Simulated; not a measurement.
All-electron atom: the dubnium ion Db+ in [Rn] 5f14 6d2 7s2 (the NIST ground configuration). Calculated with a radial shooting solver on a logarithmic mesh with Libxc functionals: scalar-relativistic Kohn-Sham, PBE, spin-polarised, spherical densities, point nucleus; open shells are filled with parallel spins first (spin-orbit coupling, left out, can overturn this in heavy ions).

X-ray form factor f0, the Fourier transform of the density (f0(0) = 104):

sin(theta)/lambda (1/angstrom),f0 (electrons)
0.05,102.722
0.1,99.360
0.15,94.877
0.2,90.025
0.25,85.165
0.3,80.438
0.4,71.670
0.5,64.106
0.6,57.799
0.8,48.204
1,41.332
1.25,34.989
1.5,29.999
2,22.151

The calculation behind this needed 0.58 s of wall time on one thread (processor not recorded).
